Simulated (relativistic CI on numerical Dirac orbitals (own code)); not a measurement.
# Slater and spin-orbit integrals, Ac V

Computed by Dirac-Coulomb-Breit CI, orbitals from a KLI potential per configuration, a model potential for QED, valence Slater integrals scaled by 0.85, P86 correlation energy added to each configuration (own radial code, finite nucleus).

Slater integrals F^k, G^k are unscaled and averaged over j, outside the closed core [Xe] 4f14 5d10; ζ comes from projecting the Hamiltonian with its Breit term on Σ l·s of the shell.

- 6s2 6p5: ζ(6p) = 40443 cm⁻¹; <r>(6p) = 1.877, <r^2>(6p) = 3.937 (bohr units).
- 6s2 6p4 6d: F^2(6p,6p) = 57964, ζ(6p) = 41439, F^2(6p,6d) = 43597, G^1(6p,6d) = 47006, G^3(6p,6d) = 30101, ζ(6d) = 2125.2 cm⁻¹; <r>(6p) = 1.864, <r^2>(6p) = 3.883, <r>(6d) = 2.531, <r^2>(6d) = 7.171 (bohr units).
- 6s2 6p4 5f: F^2(6p,6p) = 57275, ζ(6p) = 39725, F^2(6p,5f) = 54128, G^2(6p,5f) = 42344, G^4(6p,5f) = 30409, ζ(5f) = 822.83 cm⁻¹; <r>(6p) = 1.888, <r^2>(6p) = 3.983, <r>(5f) = 1.634, <r^2>(5f) = 3.191 (bohr units).

Averages of the first 10 configurations, taken without configuration mixing, which lowers the lowest level and can move excited configurations by several eV; other configurations of the list can lie among them:

| Configuration | Parity | States | Average energy above the lowest level (eV) |
| --- | --- | --- | --- |
| 6s2 6p5 | odd | 6 | 2.9 |
| 6s2 6p4 6d | even | 150 | 26.4 |
| 6s 6p6 | even | 2 | 27.1 |
| 6s2 6p4 5f | odd | 210 | 24.8 |
| 6s2 6p4 6f | odd | 210 | 43.1 |
| 6s2 6p4 7s | even | 30 | 29.0 |
| 6s 6p5 6d | odd | 120 | 49.9 |
| 6s2 6p4 7p | odd | 90 | 35.3 |
| 6s2 6p3 5f 6d | even | 2800 | 48.0 |
| 6s2 6p4 7d | even | 150 | 42.7 |

Time and hardware: the run behind this took 1.8 s of wall time on one thread of Intel Xeon Platinum 8375C (Ice Lake). The host was shared with other jobs.
